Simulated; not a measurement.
Reactions of CH6B2BrN (`CBB(N)Br`).

Calculated with an electronic-structure code (gas phase, PBE0-D4/def2-TZVP geometries, no zero-point term in ΔE). CCSD(T)/CBS adds triple-zeta CCSD(T) − MP2 to the extrapolated MP2 energy (def2 sets, frozen cores). This one scheme is used for every species. For Br, Ge outer-core shells are correlated without core-valence functions, which leaves a few kJ/mol of doubt a bond. Scalar relativity is left out up to krypton. Each species was taken in one conformer, which may not be the lowest.

Q: Order these by ΔE at CCSD(T)/CBS, lowest first. (An estimate is asked.)
A. `CBB(N)Br` + H₂S → `NB(S)Br` + `BC`
B. `CBB(N)Br` + HCl → `NB(Cl)Br` + `BC`
C. `CBB(N)Br` + `F[CH2][AlH2]` → `NB(F)Br` + `CB[CH2][AlH2]`
D. `CBB(N)Br` + `[SH][GeH3]` → `CB[S][GeH3]` + `NBBr`

A: C (-71.6 kcal/mol), D (-27.3 kcal/mol), B (-20.6 kcal/mol), A (-16.0 kcal/mol).

Largest T1 diagnostic: 0.013, for `CB[S][GeH3]`.

Wall times of runs on species here: PBE0-D4/def2-TZVP vibrational analysis (10 runs), 1.5 s to 3.3 min each. They ran on 2 to 4 threads of AMD EPYC 7B13 or Arm Neoverse V1 (where recorded). Some shared hosts; development build.
